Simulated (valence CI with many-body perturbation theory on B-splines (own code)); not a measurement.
The numbers below are computed, except where a source is named.
Sensitivity of CI+MBPT for Kr15+

Level of theory: valence CI with perturbative core correlation (CI+MBPT): three valence electrons over a frozen Dirac-Fock core [Ar], a basis of 6 s, 6 p, 5 d, 5 f, 1 g functions for each j, with the one-electron correlation potential Σ1, the two-electron term Σ2, the three-electron term Σ3, Breit, model QED; selected CI, second order for the rest, scaled by the run's own slope (own B-spline code, finite nucleus).

No measured spectrum was set against this ion. As an estimate, terms of the open shell hold to 2 to 4 % of their energy, and close levels can change places. Only levels of the ground parity were solved; by the run's estimate the other parity begins above the list, which can be wrong where configurations are misplaced.

The reference run has the lowest level 3d³ ⁴F_3/2 and an ionisation energy of 540.339 eV. Its largest variational space holds 2171 state functions.

Names give the largest LS component (configuration and term), which can be under half, so a name can repeat, a term be missing and a line seem to break the LS rules; names also repeat where a configuration has a term twice. Letters in brackets count levels of one name in rising energy.

Changed runs:
A. correlating orbitals by l 3 3 3 3 1 → 4 4 3 0 0
B. logarithmic knot step 0.27 → 0.33; scale of Σ2 1 → 1.2
C. box radius (bohr) 7.163 → 3.81; scale of Σ1 1 → 0; scale of Σ2 1 → 0; three-electron term on → off
D. Davidson tolerance 2e-05 → 0.03 (bad on purpose)

Excitation energies of the reference run in cm⁻¹, and shifts in cm⁻¹:

```
                 Level  Reference       A       B       C         D
            3d³ ⁴F_5/2       5895     -38     +38    -334      -4.2
            3d³ ⁴F_7/2      12534     -44     +64    -593      -4.2
            3d³ ⁴F_9/2      19249     -11     +75    -727      -4.2
            3d³ ⁴P_3/2      43273    +933    -677   +2843      -4.2
            3d³ ⁴P_1/2      44551    +782    -682   +2860      -4.2
            3d³ ²G_7/2      51101    +903    -208   +1541      -4.2
            3d³ ⁴P_5/2      53657    +742    -620   +2599      -4.2
            3d³ ²G_9/2      54239    +899    -202   +1265      -4.2
        3d³ ²D_3/2 [a]      63065   +1373    -531   +2571      -4.2
            3d³ ²P_1/2      67027   +1450    -675   +1371      -4.2
           3d³ ²H_11/2      73062   +1021    -204    +644      -4.2
            3d³ ²H_9/2      73577    +982    -168    +609      -4.2
Ionisation energy (eV)    540.339  -0.133  +0.883  -6.836  -0.00052
```

Cost: 5 timed runs behind this took 15 to 18 s of wall time each (median 16 s), on one thread of Arm Neoverse V1. The hosts were shared with other jobs, which can slow a run.
